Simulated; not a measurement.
The numbers below are computed, except where a source is named.
Exchange energies: the exact (Fock) value of the Kohn-Sham orbitals and density-functional approximations, as 100 (|E| - |E exact|)/|E exact|, negative where the magnitude is too small. Species: Mc [Rn] 5f14 6d10 7s2 7p3; Cd+ [Kr] 4d10 5s1; Ar3+ [Ne] 3s2 3p3. Level of theory: non-relativistic Kohn-Sham, PBE, spin-polarised, spherical densities, point nucleus (a radial shooting solver on a logarithmic mesh with Libxc functionals). Every spin shell is full or empty, so the densities are truly spherical. Functionals are evaluated on that one density, not self-consistently.

functional,Mc,Cd+,Ar3+
exact (hartree),-620.459,-148.651,-29.0198
LDA,-3.26,-4.92,-7.80
PBE,-0.36,-0.41,-0.56
RPBE,-0.28,-0.21,-0.02
PW86,-0.54,-0.16,+0.44
WC,-0.57,-0.86,-1.57
AM05,-3.12,-4.57,-6.83
B86b,-0.07,+0.01,+0.05
APBE,+0.14,+0.33,+0.55
TPSS,-0.54,-0.25,+0.17
revTPSS,-0.90,-0.89,-0.52
SCAN,-0.08,+0.19,+0.26
r2SCAN,-0.29,-0.08,-0.01
MS2,-0.72,-0.56,+0.05
Tao-Mo,-0.85,-0.78,-0.20
TASK,-1.61,-2.25,-2.98

Timing: 3 timed runs behind this took 0.19 to 0.52 s of wall time each, on one thread (processor not recorded).
